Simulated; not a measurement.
Values are calculated unless marked as measured or tabulated.
Pt73+, 5 electrons, occupied as [He] 2s1 2p1 3p1 (not the ground configuration). Level of theory: scalar-relativistic Kohn-Sham, BLYP, spin-polarised, spherical densities, point nucleus; open shells are filled with parallel spins first (spin-orbit coupling, left out, can overturn this in heavy ions) (a radial shooting solver on a logarithmic mesh with Libxc functionals).

Local quantities along the radius. ELF = 1/(1 + alpha^2) is the electron localisation function; alpha = (tau - tau_W)/tau_unif compares the Pauli kinetic energy density with that of the uniform gas (summed over spins); -r V(r) is the screened charge that the Kohn-Sham potential of spin up presents (atomic units). tau is taken from the large components.

r (bohr),ELF,alpha,-r V(r)
0.001097,1.000,0.005265,77.88
0.001351,1.000,0.005609,77.84
0.001676,1.000,0.006107,77.78
0.002064,1.000,0.006776,77.72
0.002562,1.000,0.007759,77.64
0.003179,1.000,0.009186,77.54
0.003914,1.000,0.01122,77.42
0.004858,1.000,0.01449,77.28
0.005981,1.000,0.01956,77.11
0.007423,0.999,0.02860,76.92
0.009213,0.998,0.04544,76.70
0.01134,0.994,0.07775,76.47
0.01408,0.978,0.1509,76.21
0.01733,0.910,0.3138,75.94
0.02151,0.673,0.6974,75.66
0.0267,0.359,1.337,75.38
0.03287,0.277,1.614,75.13
0.0408,0.433,1.145,74.92
0.05023,0.662,0.7148,74.73
0.06234,0.739,0.5938,74.50
0.07737,0.546,0.9116,74.25
0.09526,0.184,2.105,74.01
0.1182,0.101,2.982,73.83
0.1456,0.226,1.853,73.76
0.1807,0.383,1.269,73.65
0.2242,0.299,1.532,73.50
0.2761,0.102,2.969,73.37
0.3426,0.011,9.607,73.27
0.4218,0.000,50.80,73.19
0.5236,0.000,559.7,73.13

On this mesh the ELF has minima near r = 0.033, 0.12 bohr, which separate the shells, and maxima near 0.062 (0.74), 0.18 (0.38).

Time and hardware: the run behind this took 0.13 s (wall time) on one thread of Arm Neoverse N1. The host was shared with other jobs, which can slow a run.
